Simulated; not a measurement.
Reactions of C₄H₉Cl₃OSi (`CC(C)(C)O[Si](Cl)(Cl)Cl`).

Program: an electronic-structure code. Geometries: PBE0-D4/def2-TZVP. ΔE: electronic, gas phase. CCSD(T)/CBS adds triple-zeta CCSD(T) − MP2 to the extrapolated MP2 energy (def2 sets, frozen cores). This one scheme is used for every species, atoms too. For atomizations the MP2-based limit and the directly extrapolated one differ by several kJ/mol either way, and by 10 to 25 for some Ge, Se and Sn compounds, so smaller differences from it don't rank the levels. DFT in def2-TZVPP. Open shells (•) are unrestricted, without spin–orbit coupling. Spin–orbit coupling would lower the free atoms: a little for C, Cl, O, Si. Elements past krypton have def2 core potentials. Bonds to I, Se are less sure, by a few kJ/mol each and by 10 to 20 or more in all where they break to atoms, as the def2 sets lack core-valence functions. Scalar relativity is left out up to krypton. One conformer a species, not always the lowest.

| reaction | ωB97M-V (kJ/mol) | CCSD/CBS(def2) (kJ/mol) | PBE-D4 (kJ/mol) |
| --- | --- | --- | --- |
| `CC(C)(C)O[Si](Cl)(Cl)Cl` + ethylene → `C=C[Si](Cl)(Cl)Cl` + tert-butanol | 99 | 99 | 87 |
| `CC(C)(C)O[Si](Cl)(Cl)Cl` → 4 C• + 3 Cl• + 9 H• + O• + Si• | 7108 | 6973 | 7198 |
| `CC(C)(C)O[Si](Cl)(Cl)Cl` + tert-butanol → `CC(C)(C)O[Si](Cl)(Cl)OC(C)(C)C` + HCl | -21 | -20 | -12 |
| `CC(C)(C)O[Si](Cl)(Cl)Cl` + HI → `CC(C)(C)I` + `O[Si](Cl)(Cl)Cl` | -18 | -30 | -27 |
| `CC(C)(C)O[Si](Cl)(Cl)Cl` + `OB(O)O` → `OB(O)O[Si](Cl)(Cl)Cl` + tert-butanol | 7 | 4 | 7 |
| `CC(C)(C)O[Si](Cl)(Cl)Cl` + `F[SiH3]` → `F[SiH2][Si](Cl)(Cl)Cl` + tert-butanol | 126 | 123 | 95 |
| `CC(C)(C)O[Si](Cl)(Cl)Cl` → Cl₂ + `CC(C)(C)O[Si]Cl` | 499 | 509 | 475 |
| `CC(C)(C)O[Si](Cl)(Cl)Cl` + H₂Se → `Cl[Si](Cl)(Cl)[SeH]` + tert-butanol | 58 | 54 | 40 |
| `CC(C)(C)O[Si](Cl)(Cl)Cl` → `O[Si](Cl)(Cl)Cl` + isobutene | 80 | 71 | 73 |
| `CC(C)(C)O[Si](Cl)(Cl)Cl` + NH₃ → `N[Si](Cl)(Cl)Cl` + tert-butanol | 45 | 44 | 42 |

(1) Give the CCSD(T)/CBS values in the same order. (An estimate is asked.)

Largest T1 diagnostic: 0.012, for `CC(C)(C)O[Si]Cl`.

Results:

(1) Computed: 98, 7081, -21, -33, 6, 122, 508, 53, 75, 46 kJ/mol.

Wall times of runs on species here (2 to 31 atoms): PBE-D4/def2-TZVPP single point (20 runs), 0.25 to 22 s each on 2 to 11 threads, plus one NVIDIA H100 GPU for 5 of the runs; PBE0-D4/def2-TZVP vibrational analysis (15 runs), 1.5 s to 3.3 min each on 2 to 4 threads, plus one NVIDIA H100 GPU for 2 of the runs. They ran on various AMD EPYC, Arm Neoverse and Intel Xeon processors (where recorded). Some hosts and some GPUs were shared, and the program was a development build.
